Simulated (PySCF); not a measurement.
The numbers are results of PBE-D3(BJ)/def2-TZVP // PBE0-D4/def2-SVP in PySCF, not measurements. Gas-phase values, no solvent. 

Reference species: [In(F)3(N(CH3)3)] (neutral, multiplicity 1).

| Quantity | Value |
|---|---|
| HOMO–LUMO gap | 4.76 eV |
| HOMO | -7.45 eV |
| LUMO | -2.69 eV |
| dipole moment | 5.77 D |

Changed species: [In(F)3(NH3)] (adduct with NH3; the reference has adduct with N(CH3)3).

Predict the effect on the HOMO–LUMO gap, HOMO, LUMO and dipole moment.

the HOMO–LUMO gap increases by 0.52 eV, to 5.28 eV; the HOMO decreases by 0.61 eV, to -8.06 eV; the LUMO falls by 0.09 eV, to -2.78 eV; the dipole moment rises by 0.26 D, to 6.03 D.
